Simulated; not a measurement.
Intended: C$_{4}$H$_{3}$O (SMILES [c-]1ccco1), charge -1, singlet, geometry from GFN2-xTB (a gas-phase anion, which may not be bound at this level), CCSD/STO-3G.

The input:
Input:
```yaml
crystal:
  periodic: [false, false, false]
  atoms:
    - {symbol: O, position_ang: [-0.00820375, 0.09057552, 2.20916577]}
    - {symbol: C, position_ang: [0.03211603, 2.30650513, 0.74603405]}
    - {symbol: C, position_ang: [-0.03326916, -1.97396921, 0.69349612]}
    - {symbol: C, position_ang: [0.02935879, 1.42285882, -1.73849002]}
    - {symbol: C, position_ang: [-0.01153462, -1.25484094, -1.77343896]}
    - {symbol: H, position_ang: [-0.06537971, -3.81603676, 1.58580570]}
    - {symbol: H, position_ang: [0.05468232, 2.59647527, -3.42752164]}
    - {symbol: H, position_ang: [-0.02369889, -2.50836537, -3.39721735]}
basis:
  gaussian:
    orbitals: STO-3G
total_charge: -1
magnetization: {spin_polarized: false}
correlation: {method: ccsd}
```

What the program printed (banner, timings and long lists left out):

```
cycle 257  -14.55096888 eV  change   -2.4e-4 eV  update   3.5e-3
cycle 258  -14.55147159 eV  change   -5.0e-4 eV  update   3.5e-3
cycle 259  -14.55167653 eV  change   -2.0e-4 eV  update   3.5e-3
cycle 260  -14.55150732 eV  change    1.7e-4 eV  update   3.6e-3
cycle 261  -14.55157710 eV  change   -7.0e-5 eV  update   3.5e-3
cycle 262  -14.55220399 eV  change   -6.3e-4 eV  update   3.5e-3
cycle 263  -14.55238789 eV  change   -1.8e-4 eV  update   3.5e-3
cycle 264  -14.55252681 eV  change   -1.4e-4 eV  update   3.5e-3
cycle 265  -14.55072358 eV  change    1.8e-3 eV  update   3.5e-3
cycle 266  -14.54928212 eV  change    1.4e-3 eV  update   3.5e-3
cycle 267  -14.54942014 eV  change   -1.4e-4 eV  update   3.5e-3
cycle 268  -14.55050523 eV  change   -1.1e-3 eV  update   3.5e-3
cycle 269  -14.55060279 eV  change   -9.8e-5 eV  update   3.5e-3
cycle 270  -14.55102796 eV  change   -4.3e-4 eV  update   3.4e-3
cycle 271  -14.55131183 eV  change   -2.8e-4 eV  update   3.5e-3
cycle 272  -14.55148501 eV  change   -1.7e-4 eV  update   3.5e-3
cycle 273  -14.55195333 eV  change   -4.7e-4 eV  update   3.5e-3
cycle 274  -14.55355560 eV  change   -1.6e-3 eV  update   3.5e-3
cycle 275  -14.55200233 eV  change    1.6e-3 eV  update   3.5e-3
cycle 276  -14.55186642 eV  change    1.4e-4 eV  update   3.4e-3
cycle 277  -14.55165048 eV  change    2.2e-4 eV  update   3.4e-3
cycle 278  -14.55132484 eV  change    3.3e-4 eV  update   3.4e-3
cycle 279  -14.55132138 eV  change    3.5e-6 eV  update   3.4e-3
cycle 280  -14.55147743 eV  change   -1.6e-4 eV  update   3.4e-3
cycle 281  -14.55170242 eV  change   -2.2e-4 eV  update   3.4e-3
cycle 282  -14.55181212 eV  change   -1.1e-4 eV  update   3.4e-3
cycle 283  -14.55154764 eV  change    2.6e-4 eV  update   3.4e-3
cycle 284  -14.55185115 eV  change   -3.0e-4 eV  update   3.4e-3
cycle 285  -14.55266962 eV  change   -8.2e-4 eV  update   3.4e-3
cycle 286  -14.55231123 eV  change    3.6e-4 eV  update   3.4e-3
cycle 287  -14.55279613 eV  change   -4.8e-4 eV  update   3.4e-3
cycle 288  -14.55254652 eV  change    2.5e-4 eV  update   3.4e-3
cycle 289  -14.55246115 eV  change    8.5e-5 eV  update   3.4e-3
cycle 290  -14.55246663 eV  change   -5.5e-6 eV  update   3.4e-3
cycle 291  -14.55209581 eV  change    3.7e-4 eV  update   3.4e-3
cycle 292  -14.55226953 eV  change   -1.7e-4 eV  update   3.4e-3
cycle 293  -14.55215442 eV  change    1.2e-4 eV  update   3.4e-3
cycle 294  -14.55384762 eV  change   -1.7e-3 eV  update   3.4e-3
[...]
Error: not converged in 300 cycles: update norm 2.578e-3, energy change -4.647e-3 eV, smallest ratio of the change in the update to the step in singles and doubles: 2.6e-2
```

Question: What went wrong, and how is it mended?

Answer: Coordinates in bohr were typed under position_ang. The run stops with an error: `Error: not converged in 300 cycles: update norm 2.578e-3, energy change -4.647e-3 eV, smallest ratio of the change in the update to the step in singles and doubles: 2.6e-2`. Mend: convert them to ångström.
Input:
```diff
   atoms:
-    - {symbol: O, position_ang: [-0.00820375, 0.09057552, 2.20916577]}
-    - {symbol: C, position_ang: [0.03211603, 2.30650513, 0.74603405]}
-    - {symbol: C, position_ang: [-0.03326916, -1.97396921, 0.69349612]}
-    - {symbol: C, position_ang: [0.02935879, 1.42285882, -1.73849002]}
-    - {symbol: C, position_ang: [-0.01153462, -1.25484094, -1.77343896]}
-    - {symbol: H, position_ang: [-0.06537971, -3.81603676, 1.58580570]}
-    - {symbol: H, position_ang: [0.05468232, 2.59647527, -3.42752164]}
-    - {symbol: H, position_ang: [-0.02369889, -2.50836537, -3.39721735]}
+    - {symbol: O, position_ang: [-0.00434124, 0.04793050, 1.16904018]}
+    - {symbol: C, position_ang: [0.01699507, 1.22054995, 0.39478422]}
+    - {symbol: C, position_ang: [-0.01760528, -1.04457952, 0.36698234]}
+    - {symbol: C, position_ang: [0.01553600, 0.75294446, -0.91996930]}
+    - {symbol: C, position_ang: [-0.00610386, -0.66403323, -0.93846348]}
+    - {symbol: H, position_ang: [-0.03459745, -2.01935969, 0.83917224]}
+    - {symbol: H, position_ang: [0.02893664, 1.37399554, -1.81376634]}
+    - {symbol: H, position_ang: [-0.01254091, -1.32736979, -1.79773000]}
 basis:
```
The mended run converges to -225.27045 Eh.
